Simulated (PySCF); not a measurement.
# $^{29}$Si chemical shifts

Computed data (PySCF): shieldings: GIAO PBE0/pcSseg-1, geometry: GFN2-xTB. One averaged value for each set of equivalent atoms, relativity neglected, isolated molecule, single conformer.

Shieldings were converted by a linear fit to measured shifts: $^{29}$Si (scatter 8.9 ppm rms, 25.8 ppm with the 6 outliers that the fit left out vs TMS, solution or neat liquid). Occasional misses reach two or three times the rms, and more in compound classes unlike the fitted ones.

Task: Give the $^{29}$Si shifts of `C[Si]1(C)C[C@H](C[SiH3])CO1`, `CC[Si@@H]1C[C@@H]1SC(C)C`, `C#C[Si@H]1C=C(OC=O)[SiH2]O1`, `CC[C@H]1C[C@H]([SiH2]O[SiH3])C1`, `O=CN[Si](O)(O)OC=O`.

Result: 
```csv
compound,environment,δ (ppm)
[CH3:1][Si:2]1([CH3:3])[CH2:4][C@H:5]([CH2:6][SiH3:7])[CH2:8][O:9]1,"Si2: silicon bonded to 3 C, O, in a 5-membered ring",21.0
[CH3:1][Si:2]1([CH3:3])[CH2:4][C@H:5]([CH2:6][SiH3:7])[CH2:8][O:9]1,"Si7: silicon bonded to C, 3 H",-68.6
CC[Si@@H]1C[C@@H]1SC(C)C,"silicon bonded to 3 C, H, in a 3-membered ring",-103.3
[CH:1]#[C:2][Si@H:3]1[CH:4]=[C:5]([O:6][CH:7]=[O:8])[SiH2:9][O:10]1,"Si3: silicon bonded to 2 C, O, H, in a 5-membered ring",-39.2
[CH:1]#[C:2][Si@H:3]1[CH:4]=[C:5]([O:6][CH:7]=[O:8])[SiH2:9][O:10]1,"Si9: silicon bonded to C, O, 2 H, in a 5-membered ring",-51.0
[CH3:1][CH2:2][C@H:3]1[CH2:4][C@H:5]([SiH2:6][O:7][SiH3:8])[CH2:9]1,"Si6: silicon bonded to C, O, 2 H",-26.3
[CH3:1][CH2:2][C@H:3]1[CH2:4][C@H:5]([SiH2:6][O:7][SiH3:8])[CH2:9]1,"Si8: silicon bonded to O, 3 H",-43.6
O=CN[Si](O)(O)OC=O,"silicon bonded to N, 3 O",-63.7
```

Timing: 5 timed runs behind this (PBE0/pcSseg-1 NMR shielding; inputs of 14 to 25 atoms) took 52 s to 1.9 min of wall time each (median 93 s), on one thread of Arm Neoverse N1. The hosts were shared, so the times are rough.
